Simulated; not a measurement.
Isolated molecules relaxed with PBE0-D4/def2-TZVP; ΔE leaves out vibrations. CCSD(T)/CBS adds triple-zeta CCSD(T) − MP2 to the extrapolated MP2 energy (def2 sets, frozen cores). This one scheme is used for every species. DFT in def2-TZVPP. B3LYP here is the variant with VWN-RPA as its local correlation; programs differ in this. Each species was taken in one conformer, which may not be the lowest.

`O[SiH](F)NBS` + ethanol → `CCOBS` + `N[SiH](O)F`  (ligand exchange at a B–N bond)

`O[SiH](F)NBS`:

Cartesian coordinates in Å:
```
O 1.709 -0.073 -1.491
Si 1.297 0.828 -0.207
F 2.483 0.939 0.853
N 0.000 0.130 0.692
B -1.198 -0.369 0.144
S -2.490 -1.031 1.221
H 1.775 -1.024 -1.388
H 1.029 2.175 -0.730
H 0.107 0.130 1.698
H -1.359 -0.357 -1.039
H -3.354 -1.348 0.247
```

`CCO`:

Cartesian coordinates in Å:
```
C 0.420 -0.558 0.589
C -0.094 0.645 -0.172
O -0.547 0.321 -1.471
H 0.807 -0.261 1.567
H 1.220 -1.051 0.034
H -0.379 -1.287 0.757
H 0.708 1.372 -0.317
H -0.885 1.148 0.402
H -1.250 -0.329 -1.390
```

`CCOBS`:

Z-matrix (Å, degrees):
```
C
C 1 1.509
H 1 1.092 2 110.6
H 1 1.092 2 110.8 3 120.2
H 1 1.093 2 110.1 3 -119.9
O 2 1.420 1 110.3 3 -56.9
H 2 1.093 1 110.7 3 61.3
H 2 1.096 1 111.0 3 -178.7
B 6 1.343 2 121.8 1 -112.2
S 9 1.808 6 117.3 2 178.7
H 9 1.199 6 121.9 2 -1.3
H 10 1.341 9 95.3 6 179.8
```

`N[SiH](O)F`:

Cartesian coordinates in Å:
```
N 0.583 -0.835 -0.609
Si -0.092 0.584 0.039
O -1.339 0.229 1.025
F 1.119 1.280 0.811
H 1.550 -0.860 -0.888
H 0.026 -1.494 -1.127
H -0.634 1.585 -0.897
H -1.212 -0.490 1.647
```

(1) Is it downhill or uphill in electronic energy at CCSD(T)/CBS, and by how much? (An estimate is asked.)

(2) What do these levels give: PBE0-D4, ωB97X-V, ωB97M-V, B2PLYP, PBE, r2SCAN, B3LYP, MP2/def2-TZVPP, CCSD/def2-TZVPP, MP2/def2-QZVPP, HF/CBS(def2), MP2/CBS(def2)? (Best estimate.)

Largest T1 diagnostic among the species: 0.013.

Results:

(1) The calculation gave: Downhill: ΔE = -21.4 kJ/mol.

(2) Computed: PBE0-D4 -18.0, ωB97X-V -21.9, ωB97M-V -21.6, B2PLYP -23.8, PBE -20.1, r2SCAN -21.9, B3LYP -24.6, MP2/def2-TZVPP -20.8, CCSD/def2-TZVPP -21.2, MP2/def2-QZVPP -21.4, HF/CBS(def2) -26.4, MP2/CBS(def2) -21.4 kJ/mol.

In def2-TZVPP, CCSD(T) changes the Hartree–Fock value by +4.7 kJ/mol (the triples alone add +0.4 kJ/mol) and MP2 changes it by +4.7 kJ/mol.

Wall-clock times of runs on species here (8 to 12 atoms): PBE0-D4/def2-TZVPP single point (4 runs), 2.2 to 3.8 s each on 2 to 4 threads; B97M-V/def2-TZVPP single point (3 runs), 5.5 to 8.1 s each on 2 to 4 threads; wB97M-V/def2-TZVPP single point (4 runs), 6.5 to 13 s each on 2 to 4 threads; MP2/def2-QZVPP single point (3 runs), 15 to 25 s each on 2 to 4 threads; PBE0-D4/def2-TZVP relaxation (4 runs), 14 to 93 s each on 2 to 4 threads; CCSD(T)/def2-TZVPP single point (4 runs), 3.2 s to 3.4 min each on 2 to 4 threads, plus one NVIDIA H100 GPU for one of the runs. They ran on various AMD EPYC and Arm Neoverse processors (where recorded). Some hosts and some GPUs were shared with other jobs. The program was a development build.
